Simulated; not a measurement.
Input for the program:
Input:
```yaml
crystal:
  periodic: [false, false, false]
  atoms:
    - {symbol: Se, position_ang: [0.01071013, -0.00945034, 0.65288994]}
    - {symbol: Cl, position_ang: [1.04646160, 1.25829715, -0.65263814]}
    - {symbol: Cl, position_ang: [-1.03263636, -1.27926441, -0.65237772]}
basis:
  gaussian:
    orbitals: STO-3G
hamiltonian:
  xc: hf
total_charge: 1
magnetization: {spin_polarized: true, initial_magnetization: 1}
relax: {}
```

Problem. Give the number of basis functions at the level HF/STO-3G.

Solution. 36

Problem. What total energy at the end of the optimisation does HF/STO-3G give?

Solution. -3282.4276 Eh

Problem. Estimate the <S^2> that HF/STO-3G returns for this input.

Solution. 0.787
